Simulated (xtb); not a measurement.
xtb input (GFN1-xTB):

```bash
xtb mol.xyz --gfn 1 --sp --chrg 0 --uhf 1
```
mol.xyz:
```
6

B      0.69591944     0.23306312    -0.11186508
O      1.07728501     1.42157826     0.29926586
C     -0.26658478    -0.93430802     0.03338347
O     -1.40394228    -0.85576297    -0.44604390
H      0.63242677     1.80210014     1.07246661
H      0.10074296    -1.88809008     0.46078218
```

Output:

```
           -------------------------------------------------
          |                Calculation Setup                |
           -------------------------------------------------

           -------------------------------------------------
          |                 G F N 1 - x T B                 |
           -------------------------------------------------

        Reference                      10.1021/acs.jctc.7b00118
      * Hamiltonian:
        H0-scaling (s, p, d)           1.850000    2.250000    2.000000
        zeta-weighting                 0.000000
      * Dispersion:
        s8                             2.400000
        a1                             0.630000
        a2                             5.000000
        s9                             0.000000
      * Repulsion:
        kExp                           1.500000
        rExp                           1.000000
      * Coulomb:
        alpha                          2.000000
        third order                    atomic
        anisotropic                    false
      * Halogen bond correction:
        rad-scale                      1.300000
        damping                        0.440000

          ...................................................
          :                      SETUP                      :
          :.................................................:
          :  # basis functions                  20          :
          :  # atomic orbitals                  20          :
          :  # shells                           12          :
          :  # electrons                        21          :
          :  # halogen bonds                     0          :
          :  max. iterations                   250          :
          :  Hamiltonian                  GFN1-xTB          :
          :  restarted?                      false          :
          :  GBSA solvation                  false          :
          :  PC potential                    false          :
          :  electronic temp.          300.0000000     K    :
          :  accuracy                    1.0000000          :
          :  -> integral cutoff          0.2500000E+02      :
          :  -> integral neglect         0.1000000E-07      :
          :  -> SCF convergence          0.1000000E-05 Eh   :
          :  -> wf. convergence          0.2000000E-04 e    :
          :  Broyden damping             0.4000000          :
          :  net charge                          0          :
          :  unpaired electrons                  1          :
          ...................................................

 iter      E             dE          RMSdq      gap      omega  full diag
   1    -13.9560684 -0.139561E+02  0.842E+00    3.21       0.0  T
   2    -14.0433178 -0.872494E-01  0.466E+00    2.38       1.0  T
   3    -14.0423687  0.949067E-03  0.219E+00    2.77       1.0  T
   4    -14.0480911 -0.572237E-02  0.338E-01    2.49       1.0  T
   5    -14.0490865 -0.995425E-03  0.576E-02    2.57       1.0  T
   6    -14.0490912 -0.471641E-05  0.203E-02    2.57       2.0  T
   7    -14.0490941 -0.293073E-05  0.266E-03    2.57      15.3  T
   8    -14.0490942 -0.143885E-07  0.199E-03    2.57      20.5  T
   9    -14.0490942 -0.261999E-07  0.744E-04    2.57      54.9  T
  10    -14.0490942 -0.348303E-08  0.669E-05    2.57     610.3  T
  11    -14.0490942 -0.351115E-10  0.472E-08    2.57  100000.0  T

   *** convergence criteria satisfied after 11 iterations ***

         #    Occupation            Energy/Eh            Energy/eV
      -------------------------------------------------------------
         1        2.0000           -0.8303539             -22.5951
       ...           ...                  ...                  ...
         5        2.0000           -0.6152769             -16.7425
         6        2.0000           -0.6010963             -16.3567
         7        2.0000           -0.5749631             -15.6455
         8        2.0000           -0.5447766             -14.8241
         9        2.0000           -0.5337406             -14.5238
        10        2.0000           -0.4283835             -11.6569
        11        1.0000           -0.3461171              -9.4183 (HOMO)
        12                         -0.2517774              -6.8512 (LUMO)
        13                         -0.2238560              -6.0914
        14                         -0.1595309              -4.3411
        15                         -0.1039714              -2.8292
        16                          0.1277356               3.4759
       ...                                ...                  ...
        20                          0.7554545              20.5570
      -------------------------------------------------------------
                  HL-Gap            0.0943397 Eh            2.5671 eV
             Fermi-level           -0.3430988 Eh           -9.3362 eV

 SCC (total)                   0 d,  0 h,  0 min,  0.007 sec
 SCC setup                      ...        0 min,  0.000 sec (  1.922%)
 Dispersion                     ...        0 min,  0.000 sec (  1.659%)
 classical contributions        ...        0 min,  0.000 sec (  0.515%)
 integral evaluation            ...        0 min,  0.001 sec ( 22.779%)
 iterations                     ...        0 min,  0.002 sec ( 34.322%)
 molecular gradient             ...        0 min,  0.002 sec ( 35.067%)
 printout                       ...        0 min,  0.000 sec (  3.458%)

         :::::::::::::::::::::::::::::::::::::::::::::::::::::
         ::                     SUMMARY                     ::
         :::::::::::::::::::::::::::::::::::::::::::::::::::::
         :: total energy             -13.937101821993 Eh    ::
         :: gradient norm              0.025500700518 Eh/a0 ::
         :: HOMO-LUMO gap              2.567114126362 eV    ::
         ::.................................................::
         :: SCC energy               -14.049094188833 Eh    ::
         :: -> electrostatic           0.088333734093 Eh    ::
         :: repulsion energy           0.113235085250 Eh    ::
         :: dispersion energy         -0.001242718410 Eh    ::
         :: halogen bond corr.         0.000000000000 Eh    ::
         :: add. restraining           0.000000000000 Eh    ::
         :: total charge              -0.000000000000 e     ::
         :::::::::::::::::::::::::::::::::::::::::::::::::::::

           -------------------------------------------------
          |                Property Printout                |
           -------------------------------------------------

    * Orbital Energies and Occupations

         #    Occupation            Energy/Eh            Energy/eV
      -------------------------------------------------------------
         1        2.0000           -0.8303539             -22.5951
         2        2.0000           -0.7558778             -20.5685
         3        2.0000           -0.6897910             -18.7702
         4        2.0000           -0.6396450             -17.4056
         5        2.0000           -0.6152769             -16.7425
         6        2.0000           -0.6010963             -16.3567
         7        2.0000           -0.5749631             -15.6455
         8        2.0000           -0.5447766             -14.8241
         9        2.0000           -0.5337406             -14.5238
        10        2.0000           -0.4283835             -11.6569
        11        1.0000           -0.3461171              -9.4183 (HOMO)
        12                         -0.2517774              -6.8512 (LUMO)
        13                         -0.2238560              -6.0914
        14                         -0.1595309              -4.3411
        15                         -0.1039714              -2.8292
Note: The following floating-point exceptions are signalling: IEEE_DENORMAL
normal termination of xtb
        16                          0.1277356               3.4759
        17                          0.3018068               8.2126
        18                          0.3280280               8.9261
        19                          0.5765324              15.6882
        20                          0.7554545              20.5570
      -------------------------------------------------------------
                  HL-Gap            0.0943397 Eh            2.5671 eV
             Fermi-level           -0.3430988 Eh           -9.3362 eV

  Mulliken/CM5 charges         n(s)   n(p)   n(d)
     1B     0.38661  0.25877   1.039  1.574  0.000
     2O    -0.49591 -0.62585   1.677  4.819  0.000
     3C     0.24275  0.30117   1.032  2.725  0.000
     4O    -0.52393 -0.56753   1.741  4.783  0.000
     5H     0.38283  0.56124   0.617  0.000  0.000
     6H     0.00766  0.07220   0.992  0.000  0.000

Wiberg/Mayer (AO) data.
largest (>0.10) Wiberg bond orders for each atom

 ---------------------------------------------------------------------------
     #   Z sym  total        # sym  WBO       # sym  WBO       # sym  WBO
 ---------------------------------------------------------------------------
     1   5 B    2.875 --     2 O    1.340     3 C    1.269     4 O    0.217
     2   8 O    2.208 --     1 B    1.340     5 H    0.815
     3   6 C    3.881 --     4 O    1.631     1 B    1.269     6 H    0.936
     4   8 O    1.923 --     3 C    1.631     1 B    0.217
     5   1 H    0.863 --     2 O    0.815
     6   1 H    1.018 --     3 C    0.936
 ---------------------------------------------------------------------------

Topologies differ in total number of bonds
Writing topology from bond orders to xtbtopo.mol

 dipole moment from electron density (au)
     X       Y       Z
   1.3458   0.6772   1.2189  total (Debye):    4.926

           -------------------------------------------------
          | TOTAL ENERGY              -13.937101821993 Eh   |
          | GRADIENT NORM               0.025500700518 Eh/α |
          | HOMO-LUMO GAP               2.567114126362 eV   |
           -------------------------------------------------

------------------------------------------------------------------------
------------------------------------------------------------------------
 total:
 SCF:
```
